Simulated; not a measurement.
Reactions of C₂H₈SeSi, SMILES `CC[Se][SiH3]`.

Program: an electronic-structure code. Geometries: PBE0-D4/def2-TZVP. ΔE: electronic, gas phase. CBS: MP2 limit from def2 TZ/QZ plus the TZ coupled-cluster correction, frozen cores. This one scheme is used for every species. DFT in def2-TZVPP. def2 core potentials past Kr. For Ge, Se, Sn outer-core shells are correlated without core-valence functions, which leaves a few kJ/mol of doubt a bond. Scalar relativity is left out up to krypton. Each species was taken in one conformer, which may not be the lowest.

| reaction | HF/CBS(def2) (kJ/mol) | B2PLYP (kJ/mol) | ωB97M-V (kJ/mol) | PBE0-D4 (kJ/mol) | CCSD(T)/CBS(def2) (kJ/mol) |
| --- | --- | --- | --- | --- | --- |
| `CC[Se][SiH3]` + `[F][Ge][SH]` → `C[S][Ge][F]` + `C[Se][SiH3]` | 18 | 11 | 13 | 11 | 15 |
| `CC[Se][SiH3]` + `[OH][SnH2][Cl]` → `[SiH3][O][SnH2][Cl]` + `CC[SeH]` | -67 | -47 | -44 | -32 | -43 |
| `CC[Se][SiH3]` + acetylene → `C#C[Se][SiH3]` + ethane | -9 | -13 | -8 | -13 | -4 |
| `CC[Se][SiH3]` + `BC=C` → `B/C=C/[Se][SiH3]` + ethane | -9 | -23 | -17 | -26 | -16 |
| `CC[Se][SiH3]` + `O[SiH](O)O` → `C[Si](O)(O)O` + `C[Se][SiH3]` | -46 | -49 | -53 | -51 | -48 |

Largest T1 diagnostic: 0.015, for `[F][Ge][SH]`.

Wall-clock times of runs on species here (4 to 12 atoms): PBE0-D4/def2-TZVPP single point (14 runs), 0.4 to 7 s each; PBE0-D4/def2-TZVP vibrational analysis (13 runs), 6 s to 4 min each. They ran on 2 to 4 threads of various Arm Neoverse and Intel Xeon processors (where recorded). Some hosts were shared with other jobs. The program was a development build.
